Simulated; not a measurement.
## 1,1-elimination

Start structure (CH6O2Si, singlet), relaxed at PBE0-D4/def2-TZVP:

```xyz
10
angstrom
Si -0.2616 0.5106 0.0837
C 0.8344 -0.8964 0.5841
H -0.3655 1.5630 1.1243
O -1.8268 0.0501 -0.1390
O 0.4092 1.1142 -1.2941
H 0.4602 -1.3763 1.4912
H 0.8883 -1.6498 -0.2065
H 1.8504 -0.5435 0.7760
H -1.9942 -0.6695 -0.7496
H 0.0055 1.8976 -1.6703
```

The step: CH₆O₂Si ([CH3][SiH]([OH])[OH]) → SiH₂O₂ ([OH][Si][OH]) + CH₄; bonds formed: C2–H3; bonds broken: Si1–C2, Si1–H3. Program: an electronic-structure code. Basis: def2-TZVPP and def2-QZVPP. Cores are frozen in the correlated methods. Extrapolation: Hartree–Fock as exp(−7.88 √X), correlation as X^−2.97. Energies below are by CCSD(T) at an estimated basis limit (MP2 extrapolated from triple and quadruple zeta, plus CCSD(T) − MP2 in triple zeta).

Task: What are the electronic barrier and the energy of the step, from the start structure to the end structure? (An estimate is asked for; the value comes from the calculation.)

Result: By the calculation: Barrier 87.02 kcal/mol; step energy 30.95 kcal/mol (uphill); reverse barrier, their difference, 56.07 kcal/mol. Barrier and step energy count from the start structure, the reverse barrier from the end structure.

The saddle point: One imaginary mode of 1362i cm⁻¹.
```json
{"pair": "C2–H3", "start (Å)": "2.79", "saddle (Å)": "1.59", "end (Å)": "1.09"}
{"pair": "Si1–C2", "start (Å)": "1.85", "saddle (Å)": "2.17", "end (Å)": "3.68"}
{"pair": "Si1–H3", "start (Å)": "1.48", "saddle (Å)": "1.50", "end (Å)": "3.49"}
```

Zero-point energy (harmonic, PBE0-D4): ZPE is 46.54 kcal/mol at the start and 44.55 kcal/mol at the saddle, so the barrier goes from 87.02 to 85.03 kcal/mol.

First-order rate constant out of the start structure at 298 K by transition-state theory, with harmonic vibrational free energies alone and no tunnelling: ΔA‡ = 84.92 kcal/mol, so k = (kB T/h) exp(−ΔA‡/kB T) ≈ 10^-49 s⁻¹ (an order of magnitude at best: rotation, the number of equivalent paths and anharmonicity are left out).

No T1 diagnostic of these runs exceeds 0.014. The restricted Hartree–Fock reference is unstable towards an unrestricted one at one or more of these structures.

Losses and insertions of silylenes and their heavier kin drive the gas-phase chemistry of silicon and germanium vapour deposition.

Labels in which every atom is bracketed show which atoms are joined, not bond orders.

For scale, one of the runs: CCSD(T)/def2-TZVPP, 219 basis functions, launched by `dft run in.yaml --threads 4 --pin off --events-out ev --progress --plain --max-ram 9574MiB`. Hardware: 4 CPU threads of an Arm Neoverse V1, shared host. Wall time 66 s; peak host memory 3.4 GiB.
